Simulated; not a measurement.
`B[SiH](C)BF` + `FC1(S)C=N1` → `FBC1(F)C=N1` + `B[SiH](C)S`  (formal exchange of groups at a B–Si bond)

Gas-phase electronic energies from the program, PBE0-D4/def2-TZVP geometries. CCSD(T)/CBS adds triple-zeta CCSD(T) − MP2 to the extrapolated MP2 energy (def2 sets, frozen cores). DFT in def2-TZVPP. One conformer a species, not always the lowest.

Is it downhill or uphill in electronic energy at CCSD(T)/CBS, and by how much? (Estimate.)

Computed: Downhill: ΔE = -150.4 kJ/mol.

What do these levels give: PBE-D4, PBE0-D4, B2PLYP, PBE, PBE0, CCSD(T)/def2-TZVPP? (Estimate.)

Computed: PBE-D4 -135.0, PBE0-D4 -143.1, B2PLYP -151.1, PBE -134.4, PBE0 -142.6, CCSD(T)/def2-TZVPP -148.6 kJ/mol.

Largest T1 diagnostic among the species: 0.014.

In def2-TZVPP, CCSD(T) changes the Hartree–Fock value by +14.3 kJ/mol (the triples alone add +2.3 kJ/mol) and MP2 changes it by +6.0 kJ/mol. From PBE to PBE0 (25 % exact exchange), in def2-TZVPP and without D4, ΔE moves by −8.2 kJ/mol.

Wall times of runs on species here (7 to 12 atoms): PBE-D4/def2-TZVPP single point (4 runs), 2 to 7 s each; CCSD(T)/def2-TZVPP single point (4 runs), 55 s to 13 min each. They ran on 2 to 4 threads of various Arm Neoverse and Intel Xeon processors. The hosts were shared, and the program was a development build.
